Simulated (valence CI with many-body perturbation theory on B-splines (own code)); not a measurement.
# Mt⁷⁶⁺: E2, M1 decay

Calculated by valence CI with perturbative core correlation (CI+MBPT): five valence electrons over a frozen Dirac-Fock core [Ar] 3d10, a basis of 11 s, 11 p, 10 d, 8 f, 5 g, 2 h functions for each j, with the one-electron correlation potential Σ1 (screened to all orders), the two-electron term Σ2, the three-electron term Σ3, Breit, model QED; selected single and double excitations, second order for the rest, scaled by the run's own slope (own B-spline code, finite nucleus).

No measured spectrum was set against this ion. As an estimate, large intervals hold to a few tenths of a per cent, small ones and those within an open d or f shell to about a per cent. Among the levels kept, up to 2200 cm⁻¹ of a level comes from second order outside the variational space, and about a tenth of that is noise between levels of different J, which matters for small intervals.

Lines 1 to 26 of 26 in falling wavelength, among levels below 17128 × 10³ cm⁻¹, chosen from the decays that carry over 1 % of a level's rate. Wavelengths and rates use the calculated energies. Electric multipoles are in the length gauge with retardation, E1 and E2 with the static RPA response of the core. M1 uses the relativistic operator with retardation. S is in atomic units (e²a₀⁴ for E2 and M2, e²a₀⁶ for E3), for M1 in squared Bohr magnetons. Weak lines are less certain than strong ones. Lines between different terms over intervals too small for the method are left out, as are lines whose strength nearly cancels.

Levels are named by their leading jj configuration (3d3/2^4 stands for four electrons in 3d with j = 3/2), which in mixed levels can hold well under half, so a name can repeat and another be missing. Letters in brackets count levels of one name in rising energy.

```csv
λ vac (Å),Upper,Lower,Type,A (s⁻¹),S (a.u.)
83.23,(4s^2 4p1/2 4p3/2 4d5/2) J=9/2,(4s^2 4p1/2 4p3/2 4d3/2) J=7/2,M1,1.89e+07,4.03e+00
15.89,(4s^2 4p1/2 4p3/2 4d5/2) J=7/2 [a],(4s^2 4p1/2^2 4d5/2) J=5/2,M1,2.40e+09,2.86e+00
15.89,(4s^2 4p1/2 4p3/2 4d5/2) J=7/2 [a],(4s^2 4p1/2^2 4d5/2) J=5/2,E2,7.95e+07,5.75e-04
15.69,(4s^2 4p1/2 4p3/2 4d5/2) J=9/2,(4s^2 4p1/2^2 4d5/2) J=5/2,E2,5.79e+08,4.91e-03
15.61,(4s^2 4p1/2 4p3/2 4d3/2) J=5/2 [a],(4s^2 4p1/2^2 4d3/2) J=3/2,M1,1.30e+09,1.10e+00
15.59,(4s^2 4p3/2^2 4d5/2) J=5/2 [a],(4s^2 4p1/2 4p3/2 4d5/2) J=3/2 [b],M1,1.46e+09,1.23e+00
15.57,(4s^2 4p1/2 4p3/2 4d3/2) J=1/2 [a],(4s^2 4p1/2^2 4d3/2) J=3/2,M1,2.63e+09,7.38e-01
15.56,(4s^2 4p1/2 4p3/2^2) J=3/2,(4s^2 4p1/2^2 4p3/2) J=3/2,M1,4.15e+09,2.32e+00
15.56,(4s^2 4p1/2 4p3/2^2) J=3/2,(4s^2 4p1/2^2 4p3/2) J=3/2,E2,3.15e+08,1.03e-03
15.43,(4s^2 4p1/2 4p3/2 4d3/2) J=7/2,(4s^2 4p1/2^2 4d3/2) J=3/2,E2,6.59e+08,4.12e-03
15.39,(4s^2 4p1/2 4p3/2^2) J=5/2,(4s^2 4p1/2^2 4p3/2) J=3/2,E2,1.24e+09,5.72e-03
15.39,(4s^2 4p1/2 4p3/2^2) J=5/2,(4s^2 4p1/2^2 4p3/2) J=3/2,M1,6.90e+08,5.60e-01
15.27,(4s^2 4p3/2^3) J=3/2,(4s^2 4p1/2 4p3/2^2) J=5/2,E2,1.99e+09,5.92e-03
15.17,(4s^2 4p1/2 4p3/2^2) J=1/2,(4s^2 4p1/2^2 4p3/2) J=3/2,M1,2.18e+09,5.64e-01
15.17,(4s^2 4p1/2 4p3/2^2) J=1/2,(4s^2 4p1/2^2 4p3/2) J=3/2,E2,8.56e+08,1.23e-03
15.11,(4s^2 4p3/2^3) J=3/2,(4s^2 4p1/2 4p3/2^2) J=3/2,M1,4.20e+09,2.15e+00
15.04,(4s^2 4p3/2^2 4d5/2) J=5/2 [a],(4s^2 4p1/2 4p3/2 4d5/2) J=9/2,E2,8.40e+08,3.46e-03
14.86,(4s^2 4p3/2^2 4d5/2) J=5/2 [a],(4s^2 4p1/2 4p3/2 4d5/2) J=7/2 [a],M1,2.27e+09,1.66e+00
9.653,(4s 4p1/2^2 4p3/2 4d3/2) J=5/2 [a],(4s^2 4p1/2^2 4p3/2) J=3/2,E2,3.56e+09,1.60e-03
9.652,(4s 4p1/2^2 4d3/2 4f5/2) J=9/2,(4s^2 4p1/2^2 4f5/2) J=5/2,E2,6.29e+09,4.70e-03
9.642,(4s 4p1/2^2 4d3/2 4d5/2) J=9/2,(4s^2 4p1/2^2 4d5/2) J=5/2,E2,4.84e+09,3.60e-03
9.633,(4s 4p1/2^2 4d3/2^2) J=3/2,(4s^2 4p1/2^2 4d3/2) J=3/2,E2,3.29e+09,9.76e-04
9.581,(4s 4p1/2^2 4p3/2 4d3/2) J=7/2,(4s^2 4p1/2^2 4p3/2) J=3/2,E2,6.55e+09,3.78e-03
9.561,(4s 4p1/2^2 4d3/2^2) J=5/2,(4s^2 4p1/2^2 4d3/2) J=3/2,E2,1.26e+10,5.37e-03
9.468,(4s 4p1/2^2 4d3/2^2) J=1/2,(4s^2 4p1/2^2 4d3/2) J=3/2,E2,9.16e+09,1.24e-03
7.880,(4s^2 4p1/2 4p3/2 4f5/2) J=1/2,(4s^2 4p1/2^2 4p3/2) J=3/2,E2,2.33e+10,1.26e-03
```

Run time: the run behind this took 8.8 min of wall time on one thread of Arm Neoverse N1. The host was shared with other jobs.
